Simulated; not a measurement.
Tb(CH3)3 in a box, plane waves

DFT PBE, scalar-relativistic, plane waves, PAW, molecule in a box. The geometry was relaxed with Gaussian bases (PBE; Tb lcecp-1-SVP with ECP54, C def2-SVP, H def2-SVP).

```yaml
crystal:
  lattice:
    - [14.1, 0.0, 0.0]
    - [0.0, 14.42, 0.0]
    - [0.0, 0.0, 10.89]
  atoms:
    - { symbol: Tb, position: [0.46960142, 0.50421359, 0.41322314], spin: 6.0 }
    - { symbol: C, position: [0.62288582, 0.50380305, 0.50317723] }
    - { symbol: H, position: [0.6809383, 0.53058322, 0.4432663] }
    - { symbol: H, position: [0.62287376, 0.54813245, 0.58705051] }
    - { symbol: H, position: [0.64415461, 0.4328835, 0.53305234] }
    - { symbol: C, position: [0.39332199, 0.63422122, 0.50317723] }
    - { symbol: H, position: [0.3405773, 0.66999029, 0.4432663] }
    - { symbol: H, position: [0.35406667, 0.61204646, 0.58705051] }
    - { symbol: H, position: [0.4455, 0.6876914, 0.53305234] }
    - { symbol: C, position: [0.39259574, 0.37461581, 0.50317723] }
    - { symbol: H, position: [0.38728794, 0.31206657, 0.4432663] }
    - { symbol: H, position: [0.43186241, 0.35246186, 0.58705051] }
    - { symbol: H, position: [0.31914894, 0.39206588, 0.53305234] }
basis:
  ecutwfc: 420
  ecutrho_ratio: 4
kpoints:
  mp_grid: { grid: [1, 1, 1] }
hamiltonian:
  xc: pbe
scf:
  occupations: { method: gaussian, width: 0.01 }
output:
  forces: true
  eigenvalues: true
  populations: true
  hubbard: { sites: [{ species: Tb, l: f }] }
magnetization:
  spin_polarized: true
```

Command:
```sh
dft run input.yaml --threads 2 --pin off --max-ram 5120MiB --backend cpu --events-out ev --progress --plain --runs-dir out
```
It took 38 s on 2 threads of Arm Neoverse V2, on a shared host, peak memory 1.5 GiB.

(1) How does the SCF go?

(2) Which levels lie next to the highest filled one (eV, counted from it)?

(3) How is the f shell of Tb1 filled?

(4) What forces are left at this geometry, relaxed with Gaussian bases (eV/Å)?

The open shells may stand above their lowest state.

The Gaussian-basis geometry is a saddle point of its own level.

An lcecp potential fixes the number of 4f electrons, so in runs with it no electron can move into or out of that shell.

## Answers

(1) 
```
SCF iter   1: F=—  HF=-10851.937232 eV  |F-HF|=—  |Δ(HF+E_count)|=         —  Δρ=1.83e-2 (↑1.65e-2 ↓1.83e-2)
Mixer restart at iter 1: flushing history
preconditioner: auto → Resta (q_TF=auto, 1.398 Å⁻¹)  ε∞=1.2  [insulator: Δε(μ)=2.229 eV  Ē_g=10.035 eV  σ=0.010 eV  W_gap=0.63  n_
spin=Collinear: Resta preconditioning applied to the charge; magnetization (m = ρ↑ − ρ↓) channel mixes plain (no charge-response k
SCF iter   2: F=—  HF=-10841.204929 eV  |F-HF|=—  |Δ(HF+E_count)|=    1.07e1  Δρ=7.56e-3 (↑7.56e-3 ↓7.14e-3)
...
SCF iter  16: F=—  HF=-10839.846189 eV  |F-HF|=—  |Δ(HF+E_count)|=   2.08e-5  Δρ=4.30e-6 (↑2.44e-6 ↓4.30e-6)
SCF iter  17: F=—  HF=-10839.846194 eV  |F-HF|=—  |Δ(HF+E_count)|=   5.03e-6  Δρ=3.48e-6 (↑1.03e-6 ↓3.48e-6)
SCF iter  18: F=—  HF=-10839.846196 eV  |F-HF|=—  |Δ(HF+E_count)|=   1.56e-6  Δρ=2.28e-6 (↑2.04e-6 ↓2.28e-6)
SCF iter  19: F=—  HF=-10839.846196 eV  |F-HF|=—  |Δ(HF+E_count)|=   6.71e-8  Δρ=6.02e-7 (↑5.53e-7 ↓6.02e-7)
SCF iter  20: F=-10839.846196 eV  HF=-10839.846196 eV  |F-HF|=1.67e-8  |Δ(HF+E_count)|=   2.33e-8  Δρ=1.23e-6 (↑1.88e-7 ↓1.23e-6)
```

(2) Filled: -3.94, -3.94, -2.98, -1.45, -1.44, -0.98, -0.97, -0.86, -0.86, 0.00. Empty: 0.53, 0.53, 0.53, 0.88, 0.98, 0.98, 1.91, 2.18.

(3) Natural occupations, full = 1; up: 1.00, 1.00, 1.00, 1.00, 1.00, 1.00, 1.00; down: 0.00, 0.00, 0.01, 0.07, 0.07, 0.08, 1.00; in all 8.20 e.

(4) 
```
Tb   0.00  0.00  0.20
C    0.17  0.00  0.15
H   -0.27 -0.11  0.15
H   -0.02 -0.17 -0.26
H   -0.10  0.27 -0.11
C   -0.09  0.14  0.15
H    0.23 -0.18  0.15
H    0.16  0.07 -0.26
H   -0.19 -0.22 -0.11
C   -0.08 -0.15  0.15
H    0.04  0.29  0.15
H   -0.14  0.10 -0.26
H    0.29 -0.05 -0.11
```
